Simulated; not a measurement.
Dispersion coefficients C6 (hartree bohr^6) between ground-configuration atoms and ions, from the Casimir-Polder integral (3/pi) of alpha_A(iw) alpha_B(iw). All-electron calculation, non-relativistic Kohn-Sham, LDA (Slater exchange, Perdew-Wang correlation), spin-polarised, spherical densities, point nucleus. Program: a radial shooting solver on a logarithmic mesh with Libxc functionals. Response by self-consistent Sternheimer equations with the Hartree and adiabatic LDA kernel.

C6       Ar     K+   Ca2+   Sc3+   Ti4+    V5+    Cr6+    Mn7+    Fe8+
Ar    70.49
K+    41.01  24.69
Ca2+  26.66  16.43  11.12
Sc3+  18.53  11.61  7.959  5.756
Ti4+  13.49  8.563  5.928  4.322  3.267
V5+   10.17  6.518  4.549  3.339  2.538  1.982
Cr6+  7.873  5.087  3.574  2.638  2.016  1.580   1.264
Mn7+  6.231  4.053  2.864  2.124  1.629  1.282   1.029  0.8398
Fe8+  5.022  3.285  2.332  1.737  1.337  1.055  0.8495  0.6950  0.5764

Static polarisabilities (bohr^3): Ar ([Ar]) 12.00, K+ ([Ar]) 5.744, Ca2+ ([Ar]) 3.351, Sc3+ ([Ar]) 2.171, Ti4+ ([Ar]) 1.503, V5+ ([Ar]) 1.091, Cr6+ ([Ar]) 0.8197, Mn7+ ([Ar]) 0.6333, Fe8+ ([Ar]) 0.5003. The combination rule 2 Ca Cb / ((alpha_b/alpha_a) Ca + (alpha_a/alpha_b) Cb) gives 16.41 for K+-Ca2+, against 16.43 from the integral.

Time and hardware: 9 timed runs behind this took 1 to 1.1 s of wall time each (median 1 s), on one thread (processor not recorded).
